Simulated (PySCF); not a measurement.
Species: C6H6F (charge +1).
Numbering: `[CH2:1]=[C:2]([CH3:3])[c:4]1[cH+:5][c:6]1[F:7]`

Cartesian coordinates in Å at the GFN2-xTB level; atoms count from 1:
```xyz
13
C6H6F angstrom
C     -0.392    1.543   -0.830
C     -0.428    0.367   -0.162
C     -1.677   -0.276    0.346
C      0.787   -0.302    0.077
C      1.494   -1.401    0.613
C      2.182   -0.409   -0.012
F      3.289    0.077   -0.399
H      0.528    1.978   -1.189
H     -1.298    2.092   -1.031
H     -2.548    0.305    0.063
H     -1.649   -0.357    1.432
H     -1.780   -1.281   -0.059
H      1.487   -2.337    1.133
```

NICS = −σ at a ghost point: NICS(0) at the centroid of the ring atoms, NICS(1) 1 Å to either side along the normal of their mean plane, zz for the tensor component along that normal. Level: GIAO PBE0/pcSseg-1 (PySCF, non-relativistic, gas phase) on the GFN2-xTB geometry, one conformer.

Ring bond lengths (Å), with Mayer bond orders in brackets: C4–C5 1.413 (1.00), C5–C6 1.360 (1.38), C6–C4 1.402 (1.19).

What do the NICS probes read (ppm)?

```
    ring                                                          type  NICS(0)  NICS(1), two faces  NICS(1)zz, two faces  rms pucker (Å)  centre to ring atoms, mean (Å)
C4–C5–C6  3-membered carbocycle; bonds drawn aromatic by RDKit's count    -26.7       -10.8 / -10.8         -16.5 / -16.4            0.00                            0.80
```

What do they say, and how far can they be read as aromaticity?

- C4–C5–C6: mean NICS(1)zz -16.5 ppm, shielded. NICS(0) lies 16 ppm below the mean NICS(1).

How equal are the bonds by HOMA? HOMA = 1 − mean of α(R − Ropt)² over the ring bonds, with Krygowski's 1993 parameters (CC: Ropt 1.388 Å, α 257.7 Å⁻²).

- C4–C5–C6: HOMA 0.86 = 1 − EN − GEO, with mean bond length 1.392 Å, EN = α(Ropt − mean)² = 0.004 and GEO = α × variance = 0.132.

At the first NICS(1) probe listed for ring C4–C5–C6, 1 Å off the ring, what do the in-plane components average?

The isotropic value is a third of the trace: (3 × -10.8 − (-16.5))/2 = -8.0 ppm.

Give the inner angles of the rings and the Hirshfeld charges of the ring atoms.

- C4–C5–C6: C4 57.8° (+0.121 e), C5 60.7° (+0.101 e), C6 61.5° (+0.219 e); sum 180.0° against 180° for a flat convex ring.

What are the shieldings of the ring atoms and their hydrogens in the same run (means over atoms taken as equivalent)?

```tsv
atoms	environment	σ isotropic (ppm)
C4	unsaturated ring carbon	19.4
C5	unsaturated ring CH carbon	38.5
C6	unsaturated ring carbon	6.9
H13	hydrogen on carbon	23.17
```

Time and hardware: the PBE0/pcSseg-1 NMR shielding run behind this (13 atoms in its input) took 14 s on one thread of Arm Neoverse V2, with a peak memory of 0.72 GiB. The machine was shared with other jobs, which can slow a run.
